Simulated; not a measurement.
Reactions of C₂H₈AlNO₂ (`C[N](C)[Al]([OH])[OH]`).

Isolated molecules relaxed with PBE0-D4/def2-TZVP; ΔE leaves out vibrations. CCSD(T)/CBS adds triple-zeta CCSD(T) − MP2 to the extrapolated MP2 energy (def2 sets, frozen cores). This one scheme is used for every species. Functionals use def2-TZVPP. For V outer-core shells are correlated without core-valence functions, which leaves a few kJ/mol of doubt a bond. Scalar relativity is left out up to krypton. Each species was taken in one conformer, which may not be the lowest.

| reaction | B2PLYP (eV) |
| --- | --- |
| `C[N](C)[Al]([OH])[OH]` + `CC[Si]O` → `C[CH2][Al]([OH])[OH]` + `CN(C)[Si]O` | -0.39 |
| `C[N](C)[Al]([OH])[OH]` + H₂ → `[OH][AlH][OH]` + dimethylamine | 0.58 |
| `C[N](C)[Al]([OH])[OH]` + acetylene → `C#[C][Al]([OH])[OH]` + dimethylamine | 0.15 |
| `C[N](C)[Al]([OH])[OH]` + methacrylic acid → methyl methacrylate + `C[NH][Al]([OH])[OH]` | 0.11 |
| `C[N](C)[Al]([OH])[OH]` + `[NH]=[V]([NH2])([NH2])[NH2]` → `[NH2][Al]([OH])[OH]` + `C[N](C)[V](=[NH])([NH2])[NH2]` | -0.32 |

Give the CCSD(T)/CBS values in the same order. (An estimate is asked.)

Computed: -0.36, 0.65, 0.18, 0.13, -0.34 eV.

Largest T1 diagnostic: 0.032, for `[NH]=[V]([NH2])([NH2])[NH2]`, so its coupled-cluster energy is less sure.

Wall times of runs on species here: PBE0-D4/def2-TZVP vibrational analysis (12 runs), 0.15 s to 3.1 min each. They ran on 2 to 4 threads of various AMD EPYC, Arm Neoverse and Intel Xeon processors (where recorded), plus one NVIDIA H100 GPU for one of the runs. Some shared hosts and GPUs; development build.
